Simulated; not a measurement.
Reactions of `[OH][In]([SH])[Br]`.

Calculated with an electronic-structure code (gas phase, PBE0-D4/def2-TZVP geometries, no zero-point term in ΔE). CCSD(T)/CBS is the MP2 limit (def2-TZVPP, def2-QZVPP) plus CCSD(T) − MP2 in def2-TZVPP, frozen cores. This one scheme is used for every species. Double bonds are as drawn, so ΔE can hold a change between cis and trans. Functionals use def2-TZVPP. Elements past krypton have def2 core potentials. For Br, Ga, In outer-core shells are correlated without core-valence functions, which leaves a few kJ/mol of doubt a bond. Scalar relativity is left out up to krypton. Each species was taken in one conformer, which may not be the lowest.

| reaction | CCSD(T)/CBS(def2) (eV) |
| --- | --- |
| `[OH][In]([SH])[Br]` + `[SiH3][SiH3]` → `[OH][InH][Br]` + `[SiH3][SiH2]S` | ? |
| `[OH][In]([SH])[Br]` + NH₃ → `[NH2][In]([OH])[SH]` + HBr | 1.33 |
| `[OH][In]([SH])[Br]` + `C/C=C/C(C)C` → `C[CH](C)[In]([OH])[SH]` + `C/C=C/Br` | 1.87 |
| `[OH][In]([SH])[Br]` + `CC(C)OB(N)F` → `[NH2][In]([OH])[Br]` + `CC(C)OB(F)S` | 1.22 |
| `[OH][In]([SH])[Br]` + `[OH][Ga]([Br])[Br]` → `[OH][In]([OH])[SH]` + `[Br][Ga]([Br])[Br]` | 0.45 |
| `[OH][In]([SH])[Br]` + `BrC1=N[SiH2]1` → `[OH][In]([Br])[Br]` + `SC1=N[SiH2]1` | ? |
| `[OH][In]([SH])[Br]` + H₂ → `[OH][InH][Br]` + H₂S | ? |
| `[OH][In]([SH])[Br]` + `[NH2][AlH][NH2]` → `[NH2][In]([SH])[Br]` + `[NH2][AlH][OH]` | -0.35 |
| `[OH][In]([SH])[Br]` + H₂O → `[OH][In]([OH])[SH]` + HBr | 1.16 |
| `[OH][In]([SH])[Br]` + `C[SiH2][GaH2]` → `[CH3][In]([OH])[Br]` + `S[SiH2][GaH2]` | 0.30 |

Fill in the missing values. (An estimate is asked.)

The program gave: `[OH][In]([SH])[Br]` + `[SiH3][SiH3]` → `[OH][InH][Br]` + `[SiH3][SiH2]S`: +0.38 eV; `[OH][In]([SH])[Br]` + `BrC1=N[SiH2]1` → `[OH][In]([Br])[Br]` + `SC1=N[SiH2]1`: -0.66 eV; `[OH][In]([SH])[Br]` + H₂ → `[OH][InH][Br]` + H₂S: +0.74 eV.

Largest T1 diagnostic: 0.016, for `SC1=N[SiH2]1`.

Wall times of runs on species here (2 to 18 atoms): PBE0-D4/def2-TZVPP single point (28 runs), 0.05 to 13 s each on 2 to 4 threads, plus one NVIDIA H100 GPU for 4 of the runs; PBE0-D4/def2-TZVP vibrational analysis (23 runs), 0.15 s to 3 min each on 2 to 4 threads, plus one NVIDIA H100 GPU for 3 of the runs. They ran on various AMD EPYC, Arm Neoverse and Intel Xeon processors (where recorded). Some hosts and some GPUs were shared, so the times are rough. The program was a development build.
